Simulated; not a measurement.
`C#C[SiH](F)F` + `[SiH3]OB(Cl)Cl` → `F[SiH](F)O[SiH3]` + `C#CB(Cl)Cl`  (redistribution)

Computed with an electronic-structure code on PBE0-D4/def2-TZVP structures; ΔE is electronic, products minus reactants. CCSD(T)/CBS is the MP2 limit (def2-TZVPP, def2-QZVPP) plus CCSD(T) − MP2 in def2-TZVPP, frozen cores. DFT in def2-TZVPP. Each species was taken in one conformer, which may not be the lowest.

| level | ΔE (eV) |
| --- | --- |
| PBE-QIDH | -0.13 |
| CAM-B3LYP | -0.14 |

Question: What does CCSD(T)/CBS give? (An estimate is asked.)

Answer: The calculation gave: -0.12 eV. The listed levels differ from it by -0.01, -0.02 eV.

Largest T1 diagnostic among the species: 0.013.

At CCSD(T), def2-SVP lies +0.17 eV from the extrapolated value and def2-TZVPP +0.01 eV. Leaving LDA and LC-ωPBE aside and taking each functional with its dispersion term where it has one, the values, not all of them listed here, spread over 0.06 eV, from BHLYP-D4 to ωB97M-V.

CCSD(T)/CBS has its own doubt, a few kJ/mol and more with outer-core shells, so smaller differences from it don't rank the levels.

Wall-clock times of runs on species here: PBE0-D4/def2-TZVP vibrational analysis (4 runs), 63 s to 2.1 min each. They ran on 2 to 4 threads of various Arm Neoverse and Intel Xeon processors (where recorded). Some shared hosts; development build.
